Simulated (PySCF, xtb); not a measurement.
Al(H)2(F)(HNMe2) (C2H9AlFN), SMILES CNC.[F][AlH2] (of its parts, which are bonded in the computed structure), neutral, multiplicity 1.

GFN2-xTB run with xtb at its own geometry gives an orbital gap of 6.64 eV and a dipole moment of 5.70 D.

Coordinates come from a B3LYP-D3(BJ)/def2-SVP optimisation. The structure was generated by enumeration; whether it is a known compound was not checked.

**Question.** What does B3LYP/def2-TZVP (PySCF) give? (Estimate from the structure and the level; the computed values follow.)

**Answer.** gap 7.29 eV (levels -7.34 and -0.05 eV), dipole 5.61 D.
